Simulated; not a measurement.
The nuclear charge of the fermium ion Fm2+ is varied continuously with 98 electrons held in [Rn] 5f12. Method: scalar-relativistic Kohn-Sham, r2SCAN, spin-polarised, spherical densities, finite nucleus; open shells are filled with parallel spins first (spin-orbit coupling, left out, can overturn this in heavy ions); meta-GGA in the generalised Kohn-Sham scheme; Fermi nuclear charge, rms radius 5.89 fm (estimated from 0.836 A^(1/3) + 0.57 fm); computed with a radial shooting solver on a logarithmic mesh with Libxc functionals. By the Hellmann-Feynman theorem dE/dZ = E(electron-nucleus)/Z, the electronic potential at the nucleus (averaged over a nucleus of fixed radius). The scalar-relativistic energy here is not variational (the density holds large components alone), so the two differ by a part that grows with Z.

[
 {"Z": "99.5", "E (hartree)": "-34245.0608", "E(electron-nucleus)/Z (hartree)": "-884.541", "HOMO": "5f", "e(HOMO) (eV)": "-11.641", "<r> HOMO (bohr)": "1.166"},
 {"Z": "99.6", "E (hartree)": "-34334.9611", "E(electron-nucleus)/Z (hartree)": "-886.140", "HOMO": "5f", "e(HOMO) (eV)": "-13.010", "<r> HOMO (bohr)": "1.154"},
 {"Z": "99.7", "E (hartree)": "-34425.0273", "E(electron-nucleus)/Z (hartree)": "-887.740", "HOMO": "5f", "e(HOMO) (eV)": "-14.411", "<r> HOMO (bohr)": "1.143"},
 {"Z": "99.8", "E (hartree)": "-34515.2595", "E(electron-nucleus)/Z (hartree)": "-889.342", "HOMO": "5f", "e(HOMO) (eV)": "-15.841", "<r> HOMO (bohr)": "1.133"},
 {"Z": "99.9", "E (hartree)": "-34605.6579", "E(electron-nucleus)/Z (hartree)": "-890.946", "HOMO": "5f", "e(HOMO) (eV)": "-17.300", "<r> HOMO (bohr)": "1.123"},
 {"Z": "100", "E (hartree)": "-34696.2227", "E(electron-nucleus)/Z (hartree)": "-892.553", "HOMO": "5f", "e(HOMO) (eV)": "-18.785", "<r> HOMO (bohr)": "1.113"},
 {"Z": "100.1", "E (hartree)": "-34786.9542", "E(electron-nucleus)/Z (hartree)": "-894.161", "HOMO": "5f", "e(HOMO) (eV)": "-20.298", "<r> HOMO (bohr)": "1.104"},
 {"Z": "100.2", "E (hartree)": "-34877.8525", "E(electron-nucleus)/Z (hartree)": "-895.771", "HOMO": "5f", "e(HOMO) (eV)": "-21.835", "<r> HOMO (bohr)": "1.095"},
 {"Z": "100.3", "E (hartree)": "-34968.9181", "E(electron-nucleus)/Z (hartree)": "-897.384", "HOMO": "5f", "e(HOMO) (eV)": "-23.397", "<r> HOMO (bohr)": "1.087"},
 {"Z": "100.4", "E (hartree)": "-35060.1509", "E(electron-nucleus)/Z (hartree)": "-898.998", "HOMO": "5f", "e(HOMO) (eV)": "-24.983", "<r> HOMO (bohr)": "1.079"},
 {"Z": "100.5", "E (hartree)": "-35151.5514", "E(electron-nucleus)/Z (hartree)": "-900.615", "HOMO": "5f", "e(HOMO) (eV)": "-26.593", "<r> HOMO (bohr)": "1.071"},
 {"Z": "100.6", "E (hartree)": "-35243.1198", "E(electron-nucleus)/Z (hartree)": "-902.234", "HOMO": "5f", "e(HOMO) (eV)": "-28.225", "<r> HOMO (bohr)": "1.063"},
 {"Z": "100.7", "E (hartree)": "-35334.8562", "E(electron-nucleus)/Z (hartree)": "-903.856", "HOMO": "5f", "e(HOMO) (eV)": "-29.879", "<r> HOMO (bohr)": "1.056"},
 {"Z": "100.8", "E (hartree)": "-35426.7611", "E(electron-nucleus)/Z (hartree)": "-905.479", "HOMO": "5f", "e(HOMO) (eV)": "-31.556", "<r> HOMO (bohr)": "1.049"},
 {"Z": "100.9", "E (hartree)": "-35518.8345", "E(electron-nucleus)/Z (hartree)": "-907.106", "HOMO": "5f", "e(HOMO) (eV)": "-33.254", "<r> HOMO (bohr)": "1.042"},
 {"Z": "101", "E (hartree)": "-35611.0769", "E(electron-nucleus)/Z (hartree)": "-908.734", "HOMO": "5f", "e(HOMO) (eV)": "-34.972", "<r> HOMO (bohr)": "1.035"}
]

The central difference of E at Z = 100 is -906.482 hartree, to compare with the third column; the second derivative is -16.7 hartree.

Time and hardware: 16 timed runs behind this needed 0.25 to 0.42 s of wall time each (median 0.3 s), on one thread (processor not recorded).
